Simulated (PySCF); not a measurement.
C₇H₁₁O (doublet state).
SMILES with atom numbers: `[CH3:1][CH:2][C@:3]12[CH2:4][C@:5]([OH:6])([CH2:7]1)[CH2:8]2` (hydrogens: H9, H10, H11 on C1; H12 on C2; H13, H14 on C4; H15 on O6; H16, H17 on C7; H18, H19 on C8)

Geometry (GFN2-xTB, Å), atoms numbered from 1 in this order:
```
atom  x, y, z in Å
C1     2.6198   -0.1057    0.3647
C2     1.5541    0.3556   -0.5531
C3     0.1578    0.1760   -0.2511
C4    -1.0543    0.6031   -1.1043
C5    -1.6495   -0.0643    0.1517
O6    -2.9822   -0.2098    0.4812
C7    -0.6353    0.7150    0.9920
C8    -0.5956   -1.1761    0.0020
H9     2.1936   -0.5917    1.2384
H10    3.2404    0.7315    0.6987
H11    3.2924   -0.8088   -0.1356
H12    1.8357    0.8397   -1.4735
H13   -1.1909    0.0844   -2.0515
H14   -1.2184    1.6720   -1.2173
H15   -3.4190   -0.7373   -0.1965
H16   -0.7653    1.7925    1.0445
H17   -0.3805    0.2986    1.9621
H18   -0.6845   -1.8368   -0.8582
H19   -0.3284   -1.7287    0.8984
```

The hyperfine couplings belong to this conformer and change with its torsions.

Method used: UKS B3LYP, pcH-1 on C H O, non-relativistic, mean-field spin-orbit, GIAO in PySCF. Isolated species at its GFN2-xTB geometry (one conformer only). A GFN2-xTB geometry isn't a minimum of the functional, and hyperfine couplings can be far from their values at a DFT geometry. No stability test was run, so a lower SCF solution isn't excluded.

Computed for the main isotopes (class means, splittings of 0.05 mT or more): g = 2.0026; H9/H10/H11 1H +71.2 MHz (2.54 mT); H12 1H -61.7 MHz (2.20 mT); H13 (×6) 1H -3.6 MHz (0.13 mT); H15 1H +2.1 MHz (0.08 mT); 112 first-order lines, 10.67 mT wide.

Task: What changes when 1H at H12 is replaced by 2H?

Result: Only the nuclear moment changes in this model. The ratio of g factors is 0.85744/5.58569 = 0.1535, so a goes from -61.7 to -9.5 MHz (0.338 mT). The spin goes from 1/2 to 1, so the 1:1 doublet becomes a 1:1:1 triplet. The spectrum then has 168 first-order lines over 9.14 mT.

Task: Give position and intensity of the satellites from 13C at C2.

Result: a = +82.8 MHz, or 2.95 mT in magnitude, and I = 1/2, so to first order each main line has two satellites, at ±1.48 mT. The isotope's abundance is about 1.07 %, shared among 2 lines, so each has 0.54 % of the main line's intensity.

Task: Where do the 13C satellites of C3 appear, and how strong are they?

Result: a = -44.7 MHz, or 1.59 mT in magnitude, and I = 1/2, so to first order each main line has two satellites, at ±0.80 mT. The isotope's abundance is about 1.07 %, shared among 2 lines, so each has 0.54 % of the main line's intensity.

Means are taken over nuclei equivalent by connectivity, which assumes that they swap fast. The three 1H nuclei of mean +71.2 MHz run from 2.8 to 108.1 MHz in the frozen geometry.

Time and hardware: the PySCF run behind this (19 atoms in its input) took 97 s (wall time) on one thread of Arm Neoverse V2, with a peak memory of 1.1 GiB. The host was shared with other jobs.
